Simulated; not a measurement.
`N[SiH2]C=S` + `[SiH3]S` → `N[SiH2]S[SiH3]` + `C=S`  (ligand exchange at the Si–C bond)

Gas-phase electronic energies from the program, PBE0-D4/def2-TZVP geometries. CCSD(T)/CBS is the MP2 limit (def2-TZVPP, def2-QZVPP) plus CCSD(T) − MP2 in def2-TZVPP, frozen cores. This one scheme is used for every species. Functionals use def2-TZVPP. B3LYP here is the variant with VWN-RPA as its local correlation; programs differ in this. One conformer a species, not always the lowest.

Q: Is it downhill or uphill in electronic energy at CCSD(T)/CBS, and by how much? (Estimate.)

A: The calculation gave: Downhill: ΔE = -16.3 kcal/mol.

Q: What do these levels give: B3LYP-D4, ωB97X-V, B2PLYP, HF/def2-TZVPP, MP2/def2-QZVPP, CCSD/CBS(def2)? (An estimate is asked.)

A: Computed: B3LYP-D4 -15.4, ωB97X-V -16.0, B2PLYP -15.6, HF/def2-TZVPP -16.2, MP2/def2-QZVPP -17.1, CCSD/CBS(def2) -16.2 kcal/mol.

Largest T1 diagnostic among the species: 0.016.

Wall-clock times of runs on species here: CCSD(T)/def2-TZVPP single point (4 runs), 1.8 s to 1.8 min each. They ran on 2 to 4 threads of Arm Neoverse V1 (where recorded). Some shared hosts; development build.
